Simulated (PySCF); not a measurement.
Intended: H$_{2}$BCl$_{2}$N (SMILES NB(Cl)Cl), singlet, geometry from GFN2-xTB, WB97X/def2-SVP (PySCF).

PySCF was given this input:
```python
from pyscf import gto, scf, dft

mol = gto.M(
    atom='''
B    -0.215009    0.172354   -0.176566
Cl    1.343222   -0.198925   -0.840110
Cl   -0.641629   -0.363483    1.416261
N    -1.125466    0.902192   -0.924236
H    -2.042423    1.145859   -0.589515
H    -0.931361    1.237973   -1.852566
''',
    basis='def2-svp',
    charge=0,
    spin=0,
    verbose=4,
)

mf = dft.RKS(mol)
mf.xc = 'wb97x'
mf.omega = 0
mf.kernel()
```

What the program printed (banner, timings and long lists left out):

```
PySCF version 2.14.0

[INPUT] verbose = 4
[INPUT] num. atoms = 6
[INPUT] num. electrons = 48
[INPUT] charge = 0
[INPUT] spin (= nelec alpha-beta = 2S) = 0
[INPUT] symmetry False subgroup None
[INPUT] Mole.unit = angstrom
[INPUT] Symbol           X                Y                Z      unit          X                Y                Z       unit  Magmom
[INPUT]  1 B     -0.215009000000   0.172354000000  -0.176566000000 AA   -0.406308124317   0.325701856473  -0.333661382910 Bohr   0.0
[INPUT]  2 Cl     1.343222000000  -0.198925000000  -0.840110000000 AA    2.538321704491  -0.375913769329  -1.587577814508 Bohr   0.0
[INPUT]  3 Cl    -0.641629000000  -0.363483000000   1.416261000000 AA   -1.212503083579  -0.686883320935   2.676345410903 Bohr   0.0
[INPUT]  4 N     -1.125466000000   0.902192000000  -0.924236000000 AA   -2.126822502510   1.704895791774  -1.746552914464 Bohr   0.0
[INPUT]  5 H     -2.042423000000   1.145859000000  -0.589515000000 AA   -3.859620100513   2.165359687368  -1.114021896323 Bohr   0.0
[INPUT]  6 H     -0.931361000000   1.237973000000  -1.852566000000 AA   -1.760017213101   2.339429919606  -3.500842367681 Bohr   0.0

nuclear repulsion = 184.003057948238
number of shells = 34
number of NR pGTOs = 134
number of NR cGTOs = 74
basis = def2-svp
ecp = {}

******** <class 'pyscf.dft.rks.RKS'> ********
method = RKS
initial guess = minao
damping factor = 0
level_shift factor = 0
DIIS = <class 'pyscf.scf.diis.CDIIS'>
diis_start_cycle = 1
diis_space = 8
diis_damp = 0
SCF conv_tol = 1e-09
SCF conv_tol_grad = None
SCF max_cycles = 50
direct_scf = True
direct_scf_tol = 1e-13
XC library pyscf.dft.libxc version 7.1.2
    S. Lehtola, C. Steigemann, M. J. T. Oliveira, and M. A. L. Marques,  SoftwareX 7, 1–5 (2018)
XC functionals = wb97x
    J.-D. Chai and M. Head-Gordon,  J. Chem. Phys. 128, 084106 (2008)
radial grids:
    Treutler-Ahlrichs [JCP 102, 346 (1995); DOI:10.1063/1.469408] (M4) radial grids

becke partition: Becke, JCP 88, 2547 (1988); DOI:10.1063/1.454033
pruning grids: <function nwchem_prune>
grids dens level: 3
symmetrized grids: False
atomic radii adjust function: <function treutler_atomic_radii_adjust>
small_rho_cutoff = 0
Set gradient conv threshold to 3.16228e-05
Initial guess from minao.
tot grids = 85328
init E= -1050.99576009062
  HOMO = -0.721083695001031  LUMO = -0.177717982415287  gap/eV = 14.78573
cycle= 1 E= -1051.00357849846  delta_E= -0.00782  |g|= 0.63  |ddm|= 3.32
  HOMO = -0.646485702684711  LUMO = -0.0104239870792013  gap/eV = 17.30812
cycle= 2 E= -1051.10506118405  delta_E= -0.101  |g|= 0.193  |ddm|= 0.806
  HOMO = -0.684988607466686  LUMO = 0.0285218765662894  gap/eV = 19.41561
cycle= 3 E= -1051.11554249501  delta_E= -0.0105  |g|= 0.0528  |ddm|= 0.207
  HOMO = -0.681612583856574  LUMO = 0.0271314613785512  gap/eV = 19.28591
cycle= 4 E= -1051.11688512431  delta_E= -0.00134  |g|= 0.0123  |ddm|= 0.0784
  HOMO = -0.681273576974561  LUMO = 0.0305522493663215  gap/eV = 19.36977
cycle= 5 E= -1051.11698800501  delta_E= -0.000103  |g|= 0.00373  |ddm|= 0.0205
  HOMO = -0.682063878612214  LUMO = 0.0303049916553451  gap/eV = 19.38454
cycle= 6 E= -1051.11699934858  delta_E= -1.13e-05  |g|= 0.000787  |ddm|= 0.00855
  HOMO = -0.681965279697448  LUMO = 0.0304895807057921  gap/eV = 19.38688
cycle= 7 E= -1051.11699976366  delta_E= -4.15e-07  |g|= 0.000174  |ddm|= 0.00173
  HOMO = -0.682018739052978  LUMO = 0.0304619280590157  gap/eV = 19.38759
cycle= 8 E= -1051.11699977912  delta_E= -1.55e-08  |g|= 4.64e-05  |ddm|= 0.000296
  HOMO = -0.682005522573122  LUMO = 0.0304737401198194  gap/eV = 19.38755
cycle= 9 E= -1051.11699978019  delta_E= -1.07e-09  |g|= 1.06e-05  |ddm|= 8.25e-05
  HOMO = -0.682006685680305  LUMO = 0.0304734183898483  gap/eV = 19.38757
cycle= 10 E= -1051.11699978026  delta_E= -7.32e-11  |g|= 2.76e-06  |ddm|= 1.95e-05
  HOMO = -0.682006613218331  LUMO = 0.0304736070177034  gap/eV = 19.38757
Extra cycle  E= -1051.11699978027  delta_E= -1.05e-11  |g|= 1.29e-06  |ddm|= 4.3e-06
converged SCF energy = -1051.11699978027
```

Question: What went wrong, and how is it mended?

Answer: mf.omega = 0 was set on a range-separated functional. The run ends without an error, but with the wrong result: -1051.11700 Eh against -1000.97654 Eh for the correct input (-50.14 Eh). Mend: drop the line.
```diff
 mf.xc = 'wb97x'
-mf.omega = 0
 mf.kernel()
```
